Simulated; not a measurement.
Es3+, configuration [Rn] 5f7.5 7p2.5 (fractional occupations, a model configuration). All-electron calculation, scalar-relativistic Kohn-Sham, r2SCAN, spin-unpolarised, spherical densities, finite nucleus; meta-GGA in the generalised Kohn-Sham scheme; Fermi nuclear charge, rms radius 5.85 fm (estimated from 0.836 A^(1/3) + 0.57 fm). Program: a radial shooting solver on a logarithmic mesh with Libxc functionals.

Normalised radial functions P(r) = r R(r), r in bohr:

```
   r/bohr * 5p, o 5f (the largest magnitude, 1.5, reaches the edge; | marks zero, & curves that meet)
 0.001529                             &
  0.00178                             &
 0.002089                             &
 0.002451                             o*
 0.002876                             o*
 0.003349                             o*
  0.00393                             o*
 0.004611                             o*
 0.005369                             o *
   0.0063                             o *
 0.007393                             o  *
 0.008607                             o  *
   0.0101                             o   *
  0.01185                             o    *
   0.0138                             o     *
  0.01619                             o      *
    0.019                             o      *
  0.02212                             o       *
  0.02596                             o       *
  0.03046                             o       *
  0.03547                             o      *
  0.04162                             |o   *
  0.04884                             |o*
  0.05686                            *|o
  0.06672                        *    | o
   0.0783                    *        |  o
  0.09189                  *          |   o
    0.107                  *          |    o
   0.1255                     *       |      o
   0.1473                           * |        o
   0.1715                             |    *    o
   0.2013                             |         o *
   0.2362                             |         o     *
   0.2749                             |       o     *
   0.3226                             |    o  *
   0.3786                          *  o
   0.4408               *       o     |
   0.5173      *           o          |
    0.607  *          o               |
   0.7067    *     o                  |
   0.8293         &                   |
   0.9732          o     *            |
    1.133             o        *      |
    1.329                o         *  |
     1.56                   o        *|
    1.816                      o      *
    2.131                         o   *
    2.501                           o *
    2.935                            o*
    3.417                            o*
     4.01                             &
    4.706                             &
    5.478                             &
    6.429                             &
    7.544                             &
    8.783                             &
    10.31                             &
```

5p: eigenvalue -333.00 eV, 3 radial nodes at r = 0.0541, 0.154, 0.362 bohr, <r> = 0.653 bohr, 90 % of the charge inside 0.926 bohr. 5f: eigenvalue -55.303 eV, 1 radial node at r = 0.376 bohr, <r> = 1.01 bohr, 90 % of the charge inside 1.55 bohr.

Cost: the run behind this took 0.13 s on one thread (processor not recorded).
